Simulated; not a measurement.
Ra3+, configuration [Hg] 6p5 (the NIST ground configuration). Calculated with a radial shooting solver on a logarithmic mesh with Libxc functionals: scalar-relativistic Kohn-Sham, TASK exchange with Perdew-Wang LDA correlation, spin-polarised, spherical densities, finite nucleus; open shells are filled with parallel spins first (spin-orbit coupling, left out, can overturn this in heavy ions); meta-GGA in the generalised Kohn-Sham scheme; Fermi nuclear charge, rms radius 5.7211 fm.

Radial electron density D(r) = 4 pi r^2 rho(r):

| r (bohr) | D(r) (e/bohr) | spin D(r) |
|---|---|---|
| 0.0006653 | 9.930 | -0.0000207 |
| 0.0009017 | 15.22 | -0.0000301 |
| 0.001232 | 23.18 | -0.0000419 |
| 0.00167 | 34.20 | -0.0000525 |
| 0.002263 | 49.03 | -0.0000518 |
| 0.003067 | 67.68 | -0.0000116 |
| 0.004156 | 88.79 | 0.000139 |
| 0.005678 | 109.4 | 0.000578 |
| 0.007695 | 122.8 | 0.00163 |
| 0.01043 | 124.6 | 0.00393 |
| 0.01413 | 116.3 | 0.00830 |
| 0.01931 | 110.8 | 0.0152 |
| 0.02617 | 126.1 | 0.0217 |
| 0.03547 | 157.9 | 0.0211 |
| 0.04806 | 169.6 | 0.00784 |
| 0.06514 | 145.1 | -0.00288 |
| 0.08899 | 137.9 | 0.0191 |
| 0.1206 | 162.0 | 0.0401 |
| 0.1635 | 134.3 | 0.00444 |
| 0.2215 | 96.15 | 0.0262 |
| 0.3026 | 113.7 | 0.0732 |
| 0.4102 | 86.14 | -0.00332 |
| 0.5559 | 42.48 | 0.129 |
| 0.7534 | 32.59 | 0.132 |
| 1.021 | 20.23 | -0.0188 |
| 1.395 | 9.702 | 0.459 |
| 1.89 | 5.633 | 0.728 |
| 2.562 | 2.078 | 0.348 |
| 3.472 | 0.2962 | 0.0523 |
| 4.744 | 0.01144 | 0.00176 |
| 6.429 | 0.0001028 | 0.0000116 |

D(r) has 4 maxima, at r = 0.00932, 0.0451, 0.126, 0.315 bohr, and minima at 0.0186, 0.0796, 0.223 bohr, inside which lie 1.86, 10.87, 30.03 electrons.

Run time: the calculation behind this took 0.34 s of wall time on one thread (processor not recorded).
